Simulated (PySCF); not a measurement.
19F chemical shifts

Calculated, not measured (PySCF 2.14.0 with density-fitted response routines): geometry from GFN2-xTB, σ from GIAO-PBE0/pcSseg-1. Non-relativistic, no solvent, rapidly exchanging positions averaged, single conformer.

Shieldings were converted by a linear fit to measured shifts: 19F (scatter 6.0 ppm rms, 7.0 ppm with the 5 outliers that the fit left out vs CFCl3, solution or neat liquid, with a term for F on sp3 carbon). A few per cent of atoms miss by over 2 rms, more outside the fitted compound classes.

Task: Give the 19F shifts of `C#C[P@@]1(=O)C[C@H](F)[C@H]1C`, `CC1=CC[C@@](F)(C(F)(F)F)CO1`, `F[C@H]1C=C[C@H](F)C=C1`, `O=C(F)C1(C(F)(F)F)CCCC1`, `C[C@@H]1[C@@H](C(=O)F)C[C@@H]1C(F)(F)F`, `C=C(F)/C=C\C=C/F`, `FC[C@@H]1O[C@H](CF)C=C[SiH2]1`, `CC#CP(C)C(F)(F)F`, `CC1=C(C(F)(F)F)P1C`.

Result: 
```tsv
compound	environment	δ (ppm)
C#C[P@@]1(=O)C[C@H](F)[C@H]1C	fluorine on an sp3 carbon	-172.4
[CH3:1][C:2]1=[CH:3][CH2:4][C@@:5]([F:6])([C:7]([F:8])([F:9])[F:10])[CH2:11][O:12]1	F8/9/10: fluorine of a CF3 group (×3)	-80.8
[CH3:1][C:2]1=[CH:3][CH2:4][C@@:5]([F:6])([C:7]([F:8])([F:9])[F:10])[CH2:11][O:12]1	F6: fluorine on an sp3 carbon	-178.5
F[C@H]1C=C[C@H](F)C=C1	fluorine on an sp3 carbon (×2)	-176.6
[O:1]=[C:2]([F:3])[C:4]1([C:5]([F:6])([F:7])[F:8])[CH2:9][CH2:10][CH2:11][CH2:12]1	F3: fluorine bonded to C	18.6
[O:1]=[C:2]([F:3])[C:4]1([C:5]([F:6])([F:7])[F:8])[CH2:9][CH2:10][CH2:11][CH2:12]1	F6/7/8: fluorine of a CF3 group (×3)	-74.6
[CH3:1][C@@H:2]1[C@@H:3]([C:4](=[O:5])[F:6])[CH2:7][C@@H:8]1[C:9]([F:10])([F:11])[F:12]	F6: fluorine bonded to C	35.4
[CH3:1][C@@H:2]1[C@@H:3]([C:4](=[O:5])[F:6])[CH2:7][C@@H:8]1[C:9]([F:10])([F:11])[F:12]	F10/11/12: fluorine of a CF3 group (×3)	-69.2
[CH2:1]=[C:2]([F:3])/[CH:4]=[CH:5]\[CH:6]=[CH:7]/[F:8]	F3: vinylic fluorine	-111.1
[CH2:1]=[C:2]([F:3])/[CH:4]=[CH:5]\[CH:6]=[CH:7]/[F:8]	F8: vinylic fluorine	-115.1
[F:1][CH2:2][C@@H:3]1[O:4][C@H:5]([CH2:6][F:7])[CH:8]=[CH:9][SiH2:10]1	F7: fluorine on an sp3 carbon	-230.4
[F:1][CH2:2][C@@H:3]1[O:4][C@H:5]([CH2:6][F:7])[CH:8]=[CH:9][SiH2:10]1	F1: fluorine on an sp3 carbon	-231.9
CC#CP(C)C(F)(F)F	fluorine of a CF3 group (×3)	-61.4
CC1=C(C(F)(F)F)P1C	fluorine of a CF3 group (×3)	-59.3
```

Run times: 9 timed runs behind this (PBE0/pcSseg-1 NMR shielding; inputs of 14 to 20 atoms) took 25 s to 2.3 min of wall time each (median 69 s), on one thread of AMD EPYC 9R45 or Arm Neoverse V1 (where recorded). Some hosts were shared with other jobs.
